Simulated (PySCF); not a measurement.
Lowest singlet excitation (eV) of eight compounds of closed-shell metals: TDA-PBE beside TDA-M06-2X, computed with PySCF for isolated molecules in the bases named; differences from unrounded values. The eight are the first of their class met in an unordered collection, after screening for sound electronic states; none was chosen by its value. Each molecule has one DFT geometry for both levels.

| molecule | basis | TDA-M06-2X |
|---|---|---|
| Cl2GaHS, SMILES [Cl][Ga]([SH])[Cl] | def2-SVPD | 5.40 |
| Al(Cl)(Br)(vinyl) (C2H3AlBrCl), SMILES C=[CH][Al]([Cl])[Br] | def2-SVPD | 5.58 |
| C2H6FMgN, SMILES C[N]([Mg][F])C | def2-SVPD | 3.43 |
| Ga(H)(OH)(OMe) (CH5GaO2), SMILES [GaH]([OH])[O]C | def2-SVPD | 6.49 |
| CH3F2GaO, SMILES [F][Ga]([F])[O]C | def2-SVPD | 5.93 |
| Ga(Cl)(OH)2(SH2) (ClGaH4O2S), SMILES S.[OH][Ga]([OH])[Cl] (of its parts, which are bonded in the computed structure), neutral, multiplicity 1 | def2-SVPD | 6.71 |
| Zn(NH2)(SeH) (H₃NSeZn), SMILES [Zn]([NH2])[SeH] | def2-SVPD | 4.96 |
| BrGaH2O2, SMILES [OH][Ga]([OH])[Br] | def2-SVPD | 6.33 |

Problem. Estimate the TDA-PBE values and say how TDA-PBE differs from TDA-M06-2X over the set. (Estimate from the structure and the level; the computed values follow.)

Solution. 
```tsv
molecule	TDA-PBE	difference
Cl2GaHS, SMILES [Cl][Ga]([SH])[Cl]	4.45	-0.95
Al(Cl)(Br)(vinyl) (C2H3AlBrCl), SMILES C=[CH][Al]([Cl])[Br]	4.73	-0.85
C2H6FMgN, SMILES C[N]([Mg][F])C	2.58	-0.85
Ga(H)(OH)(OMe) (CH5GaO2), SMILES [GaH]([OH])[O]C	5.05	-1.44
CH3F2GaO, SMILES [F][Ga]([F])[O]C	4.51	-1.42
Ga(Cl)(OH)2(SH2) (ClGaH4O2S), SMILES S.[OH][Ga]([OH])[Cl] (of its parts, which are bonded in the computed structure), neutral, multiplicity 1	5.39	-1.32
Zn(NH2)(SeH) (H₃NSeZn), SMILES [Zn]([NH2])[SeH]	4.31	-0.65
BrGaH2O2, SMILES [OH][Ga]([OH])[Br]	5.19	-1.14
```
TDA-PBE lies below TDA-M06-2X in 8 and above it in 0 of the eight; the mean signed difference is -1.08 and the largest -1.44 eV.
